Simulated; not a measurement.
Consider the substitution at a C–B bond: `CBC(O)F` + `O[SiH2]O` → `O[SiH2]OC(O)F` + `BC`.

Program: an electronic-structure code. Geometries: PBE0-D4/def2-TZVP. ΔE: electronic, gas phase. CCSD(T)/CBS adds triple-zeta CCSD(T) − MP2 to the extrapolated MP2 energy (def2 sets, frozen cores). This one scheme is used for every species. DFT in def2-TZVPP. B3LYP here is the variant with VWN-RPA as its local correlation; programs differ in this. One conformer a species, not always the lowest.

| level | ΔE (kJ/mol) |
| --- | --- |
| B3LYP | 14.7 |
| HF/CBS(def2) | -4.6 |

Question: What does CCSD(T)/CBS give? (Estimate.)

Answer: the program gave: +14.6 kJ/mol. The listed levels differ from it by 0.1, -19.2 kJ/mol.

Largest T1 diagnostic among the species: 0.012.

The D4 term adds −3.0 kJ/mol with B3LYP and −1.6 kJ/mol with PBE0; it sums over pairs of atoms, weighted by their polarisabilities, and B3LYP, whose exchange is more repulsive, gets the larger term. From PBE to PBE0 (25 % exact exchange), in def2-TZVPP and without D4, ΔE moves by −6.4 kJ/mol. In def2-TZVPP, CCSD(T) changes the Hartree–Fock value by +14.2 kJ/mol (the triples alone add +0.4 kJ/mol) and MP2 changes it by +16.5 kJ/mol.

CCSD(T)/CBS has its own doubt, a few kJ/mol and more with outer-core shells, so smaller differences from it don't rank the levels.

Wall times of runs on species here (7 to 11 atoms): PBE0-D4/def2-TZVPP single point (4 runs), 0.9 to 3.6 s each; PBE0-D4/def2-TZVP relaxation (4 runs), 6 to 54 s each; PBE0-D4/def2-TZVP vibrational analysis (2 runs), 27 to 38 s each; CCSD(T)/def2-TZVPP single point (4 runs), 7 s to 5.9 min each. They ran on 2 to 4 threads of Arm Neoverse V1 (where recorded). Some hosts were shared with other jobs. The program was a development build.
